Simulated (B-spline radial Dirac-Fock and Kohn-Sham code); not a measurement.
# How the levels of plutonium move as electrons are removed

These are calculated numbers from an atomic code on a B-spline grid; the model is relaxed Dirac-Fock hole states (ΔSCF) with Breit and QED corrections and a finite nucleus. Each ion is free and in its tabulated ground configuration. Electron correlation is not included.

Reference: Pu³³⁺, [Kr] 4d10 4f14 5s1, with K 122841.0 eV, L2 23309.1 eV, M2 6567.4 eV, M3 5578.7 eV, N2 2358.1 eV. Shifts from it, in eV (a dash: the subshell is empty, belongs to an open shell averaged over j, or its hole state is left out as unreliable):

| ion | configuration | K | L2 | M2 | M3 | N2 |
| --- | --- | --- | --- | --- | --- | --- |
| Pu³⁴⁺ | [Kr] 4d10 4f14 | ? | ? | ? | ? | ? |
| Pu³⁵⁺ | [Kr] 4d10 4f13 | +132.2 | +130.2 | +127.9 | +127.0 | +113.8 |
| Pu³⁶⁺ | [Kr] 4d10 4f12 | +209.2 | +208.5 | +206.8 | +205.2 | +181.5 |
| Pu³⁷⁺ | [Kr] 4d10 4f11 | +287.7 | +288.2 | +287.1 | +284.9 | +250.1 |
| Pu³⁸⁺ | [Kr] 4d10 4f10 | +367.6 | +369.4 | +368.9 | +365.9 | +319.6 |
| Pu³⁹⁺ | [Kr] 4d10 4f9 | +448.9 | +452.1 | +452.0 | +448.2 | +390.1 |
| Pu⁴⁰⁺ | [Kr] 4d10 4f8 | +531.7 | +536.2 | +536.5 | +531.9 | +461.3 |
| Pu⁴¹⁺ | [Kr] 4d10 4f7 | +615.9 | +621.9 | +622.4 | +616.9 | +533.5 |
| Pu⁴²⁺ | [Kr] 4d10 4f6 | +701.5 | +709.0 | +709.6 | +703.2 | +606.5 |
| Pu⁴³⁺ | [Kr] 4d10 4f5 | +788.5 | +797.5 | +798.3 | +790.8 | +680.3 |

Question: Give the missing shifts for Pu³⁴⁺.

Answer: K +56.7, L2 +53.5, M2 +50.5, M3 +50.1, N2 +47.0 (eV).
